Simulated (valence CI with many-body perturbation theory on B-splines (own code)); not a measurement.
# Rg78+: electric-dipole lines

Calculated by relativistic CI+MBPT: five valence electrons over a frozen Dirac-Fock core [Ar] 3d10, radial functions for each j: 9 s, 9 p, 8 d, 6 f, 3 g, 1 h, with the one-electron correlation potential Σ1, the two-electron term Σ2, the three-electron term Σ3, Breit, model QED; selected CI, second order for the rest (own B-spline code, finite nucleus).

No measured spectrum was set against this ion. As an estimate, large intervals hold to a few tenths of a per cent, small ones and those within an open d or f shell to about a per cent. Among the levels kept, up to 610 cm⁻¹ of a level comes from second order outside the variational space, and about a tenth of that is noise between levels of different J, which matters for small intervals. The start configuration was taken from a lighter ion of the sequence.

Lines 1 to 50 of 248 in falling wavelength, among levels below 1716.9 eV, chosen from the strongest by gf and those to the six lowest levels. Wavelengths and rates use the calculated energies. Electric multipoles are in the length gauge, E1 and E2 with the static RPA response of the core. Weak lines are less certain than strong ones. Lines between different terms over intervals too small for the method are left out, as are lines whose strength nearly cancels. The highest levels of a list are the least certain.

Levels are named by their leading jj configuration (3d3/2^4 stands for four electrons in 3d with j = 3/2), which in mixed levels can hold well under half, so a name can repeat and another be missing. Letters in brackets count levels of one name in rising energy.

```
λ vac (Å)                               Upper                               Lower   A (s⁻¹)  log gf  Branch %
    73.41  (4s 4p1/2^2 4p3/2 4d3/2) J=5/2 [a]  (4s^2 4p1/2 4p3/2 4d3/2) J=3/2 [b]  1.06e+10   -1.29       4.3
    71.19          (4s 4p1/2^2 4d3/2^2) J=5/2          (4s^2 4p1/2 4d3/2^2) J=3/2  2.67e+10   -0.91       8.5
    67.63      (4s 4p1/2^2 4p3/2 4d3/2) J=7/2  (4s^2 4p1/2 4p3/2 4d3/2) J=5/2 [b]  2.82e+10   -0.81      11.8
    64.03  (4s 4p1/2^2 4p3/2 4d3/2) J=3/2 [b]  (4s^2 4p1/2 4p3/2 4d3/2) J=1/2 [b]  1.10e+10   -1.57       0.1
    63.63  (4s 4p1/2^2 4p3/2 4d3/2) J=3/2 [b]  (4s^2 4p1/2 4p3/2 4d3/2) J=3/2 [b]  2.46e+10   -1.22       0.2
    63.50          (4s 4p1/2^2 4d3/2^2) J=1/2          (4s^2 4p1/2 4d3/2^2) J=1/2  7.91e+10   -1.02      24.4
    63.02      (4s 4p1/2^2 4p3/2 4d5/2) J=9/2      (4s^2 4p1/2 4p3/2 4d5/2) J=9/2  3.05e+10   -0.74      35.8
    62.92  (4s 4p1/2^2 4p3/2 4d5/2) J=7/2 [a]  (4s^2 4p1/2 4p3/2 4d5/2) J=7/2 [b]  1.84e+10   -1.06       0.6
    61.98  (4s 4p1/2^2 4p3/2 4d3/2) J=5/2 [a]      (4s^2 4p1/2 4p3/2 4d3/2) J=7/2  8.99e+09   -1.51       3.6
    61.79  (4s 4p1/2^2 4p3/2 4d5/2) J=7/2 [a]  (4s^2 4p1/2 4p3/2 4d5/2) J=5/2 [b]  2.56e+10   -0.93       0.8
    61.52          (4s 4p1/2^2 4p3/2^2) J=5/2          (4s^2 4p1/2 4p3/2^2) J=5/2  3.45e+10   -0.93       0.7
    61.20  (4s 4p1/2^2 4p3/2 4d3/2) J=1/2 [b]  (4s^2 4p1/2 4p3/2 4d3/2) J=1/2 [b]  3.35e+10   -1.42       0.2
    60.34          (4s 4p1/2^2 4d3/2^2) J=3/2          (4s^2 4p1/2 4d3/2^2) J=5/2  7.02e+10   -0.81      26.0
    60.00  (4s 4p1/2^2 4p3/2 4d3/2) J=5/2 [b]  (4s^2 4p1/2 4p3/2 4d3/2) J=5/2 [b]  2.56e+10   -1.08       0.1
    59.93      (4s 4p1/2^2 4p3/2 4d5/2) J=9/2  (4s^2 4p1/2 4p3/2 4d5/2) J=7/2 [a]  5.43e+10   -0.53      63.6
    59.69  (4s 4p1/2^2 4p3/2 4d3/2) J=5/2 [a]  (4s^2 4p1/2 4p3/2 4d3/2) J=3/2 [a]  1.37e+10   -1.36       5.5
    59.68  (4s 4p1/2^2 4p3/2 4d5/2) J=5/2 [a]  (4s^2 4p1/2 4p3/2 4d5/2) J=5/2 [a]  4.27e+10   -0.86       0.9
    59.63  (4s 4p1/2^2 4p3/2 4d5/2) J=7/2 [b]  (4s^2 4p1/2 4p3/2 4d5/2) J=7/2 [b]  1.60e+10   -1.17       0.1
    59.45  (4s 4p1/2^2 4p3/2 4d3/2) J=3/2 [a]  (4s^2 4p1/2 4p3/2 4d3/2) J=3/2 [a]  3.29e+10   -1.16       3.0
    59.24  (4s 4p1/2^2 4p3/2 4d3/2) J=1/2 [a]  (4s^2 4p1/2 4p3/2 4d3/2) J=1/2 [a]  5.09e+10   -1.27      31.1
    59.13  (4s 4p1/2^2 4p3/2 4d3/2) J=5/2 [a]  (4s^2 4p1/2 4p3/2 4d3/2) J=5/2 [a]  4.33e+10   -0.87      17.4
    59.04      (4s 4p1/2^2 4p3/2 4d3/2) J=7/2      (4s^2 4p1/2 4p3/2 4d3/2) J=7/2  4.52e+10   -0.72      18.9
    58.93          (4s 4p1/2^2 4p3/2^2) J=5/2          (4s^2 4p1/2 4p3/2^2) J=3/2  4.94e+10   -0.81       1.0
    58.90  (4s 4p1/2^2 4p3/2 4d3/2) J=3/2 [a]  (4s^2 4p1/2 4p3/2 4d3/2) J=5/2 [a]  3.66e+10   -1.12       3.4
    58.71  (4s 4p1/2^2 4p3/2 4d5/2) J=5/2 [a]  (4s^2 4p1/2 4p3/2 4d5/2) J=3/2 [a]  5.42e+10   -0.77       1.1
    58.60  (4s 4p1/2^2 4p3/2 4d5/2) J=7/2 [b]  (4s^2 4p1/2 4p3/2 4d5/2) J=5/2 [b]  2.62e+10   -0.97       0.2
    57.99      (4s 4p1/2^2 4p3/2 4d5/2) J=1/2  (4s^2 4p1/2 4p3/2 4d5/2) J=3/2 [b]  9.25e+10   -1.03       3.6
    57.56          (4s 4p1/2^2 4d3/2^2) J=5/2          (4s^2 4p1/2 4d3/2^2) J=5/2  6.33e+10   -0.72      20.2
    57.55  (4s 4p1/2^2 4p3/2 4d5/2) J=3/2 [b]      (4s^2 4p1/2 4p3/2 4d5/2) J=1/2  4.67e+10   -1.03       0.3
    57.29          (4s 4p1/2^2 4p3/2^2) J=1/2          (4s^2 4p1/2 4p3/2^2) J=1/2  1.10e+11   -0.96       0.9
    57.08  (4s 4p1/2^2 4p3/2 4d5/2) J=3/2 [b]  (4s^2 4p1/2 4p3/2 4d5/2) J=3/2 [b]  6.35e+10   -0.91       0.4
    56.66  (4s 4p1/2^2 4p3/2 4d5/2) J=3/2 [a]  (4s^2 4p1/2 4p3/2 4d5/2) J=5/2 [a]  8.28e+10   -0.80       1.9
    56.45      (4s 4p1/2^2 4p3/2 4d3/2) J=7/2  (4s^2 4p1/2 4p3/2 4d3/2) J=5/2 [a]  9.78e+09   -1.43       4.1
    55.81  (4s 4p1/2^2 4p3/2 4d5/2) J=7/2 [a]      (4s^2 4p1/2 4p3/2 4d5/2) J=9/2  3.87e+10   -0.84       1.2
    55.79  (4s 4p1/2^2 4p3/2 4d5/2) J=3/2 [a]  (4s^2 4p1/2 4p3/2 4d5/2) J=3/2 [a]  2.25e+10   -1.38       0.5
    54.81  (4s 4p1/2^2 4p3/2 4d5/2) J=5/2 [b]  (4s^2 4p1/2 4p3/2 4d5/2) J=7/2 [b]  1.10e+11   -0.53       0.7
    53.94  (4s 4p1/2^2 4p3/2 4d5/2) J=5/2 [b]  (4s^2 4p1/2 4p3/2 4d5/2) J=5/2 [b]  3.91e+10   -0.99       0.2
    53.89          (4s 4p1/2^2 4p3/2^2) J=3/2          (4s^2 4p1/2 4p3/2^2) J=5/2  1.25e+11   -0.66       0.5
    53.38  (4s 4p1/2^2 4p3/2 4d5/2) J=7/2 [a]  (4s^2 4p1/2 4p3/2 4d5/2) J=7/2 [a]  1.82e+10   -1.21       0.5
    53.20  (4s 4p1/2^2 4p3/2 4d5/2) J=7/2 [b]      (4s^2 4p1/2 4p3/2 4d5/2) J=9/2  7.75e+10   -0.58       0.5
    53.14  (4s 4p1/2^2 4p3/2 4d3/2) J=5/2 [b]      (4s^2 4p1/2 4p3/2 4d3/2) J=7/2  1.18e+11   -0.52       0.5
    53.08  (4s 4p1/2^2 4p3/2 4d3/2) J=3/2 [b]  (4s^2 4p1/2 4p3/2 4d3/2) J=1/2 [a]  2.11e+10   -1.45       0.2
    52.62  (4s 4p1/2^2 4p3/2 4d3/2) J=3/2 [b]  (4s^2 4p1/2 4p3/2 4d3/2) J=5/2 [a]  6.56e+10   -0.96       0.5
    52.21          (4s 4p1/2^2 4p3/2^2) J=1/2          (4s^2 4p1/2 4p3/2^2) J=3/2  7.91e+08   -3.19       0.0
    51.89          (4s 4p1/2^2 4p3/2^2) J=3/2          (4s^2 4p1/2 4p3/2^2) J=3/2  4.24e+10   -1.16       0.2
    51.52  (4s 4p1/2^2 4p3/2 4d5/2) J=3/2 [b]  (4s^2 4p1/2 4p3/2 4d5/2) J=5/2 [a]  2.38e+10   -1.42       0.1
    51.10  (4s 4p1/2^2 4p3/2 4d3/2) J=1/2 [b]  (4s^2 4p1/2 4p3/2 4d3/2) J=3/2 [a]  9.60e+10   -1.12       0.5
    50.99  (4s 4p1/2^2 4p3/2 4d5/2) J=7/2 [b]  (4s^2 4p1/2 4p3/2 4d5/2) J=7/2 [a]  3.68e+10   -0.94       0.2
    48.22          (4s 4p1/2^2 4p3/2^2) J=5/2          (4s^2 4p1/2^2 4f7/2) J=7/2  4.67e+07   -4.01       0.0
    47.22          (4s 4p1/2^2 4d3/2^2) J=3/2  (4s 4p1/2^2 4p3/2 4d3/2) J=1/2 [b]  2.34e+10   -1.50       8.7
```

Run time: the run behind this took 4.2 min of wall time on one thread of Arm Neoverse V1. The host was shared with other jobs, which can slow a run.
